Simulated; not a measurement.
```yaml
crystal:
  periodic: [false, false, false]
  atoms:
    - {symbol: F, position_ang: [-2.650394, -0.804712, 0.068666]}
    - {symbol: Hf, position_ang: [-1.262166, 0.481043, 0.322968]}
    - {symbol: F, position_ang: [-1.416522, 1.015012, 2.149300]}
    - {symbol: Cl, position_ang: [-1.903403, 2.367651, -0.951343]}
    - {symbol: C, position_ang: [0.347393, -0.623197, -1.254632]}
    - {symbol: C, position_ang: [0.934284, 0.613361, -0.903489]}
    - {symbol: C, position_ang: [1.241250, 0.574590, 0.473156]}
    - {symbol: C, position_ang: [0.848173, -0.687566, 0.973218]}
    - {symbol: C, position_ang: [0.299239, -1.428743, -0.095887]}
    - {symbol: H, position_ang: [-0.018879, -0.897266, -2.233802]}
    - {symbol: H, position_ang: [1.093877, 1.449838, -1.566801]}
    - {symbol: H, position_ang: [1.676032, 1.377076, 1.051715]}
    - {symbol: H, position_ang: [0.929722, -1.014321, 1.999765]}
    - {symbol: H, position_ang: [-0.118617, -2.422757, -0.032845]}
basis:
  gaussian: {orbitals: def2-TZVP, fitting: {mean_field: def2-universal-jkfit}, final_grid: {core_spheres: 20, valence_spheres: 16, degree: 47}, nuclear_model: gaussian}
magnetization: {spin_polarized: true, initial_magnetization: 3}
hamiltonian: {xc: {name: B2GP-PLYP}, pseudopotentials: {relativity: scalar}}
```

```sh
$ dft run in.yaml --threads 2 --pin off --events-out ev --progress --plain --max-ram 22528MiB --backend cuda --devices 0, --max-vram 18GiB
```

It prints (some lines left out):

```
Error: a molecule whose nuclei and cores have a total charge of 82 cannot have a net charge of 0 together with 3 unpaired electrons
```

In this input the number of unpaired electrons doesn't fit the electron count. The input was rejected before any iteration.
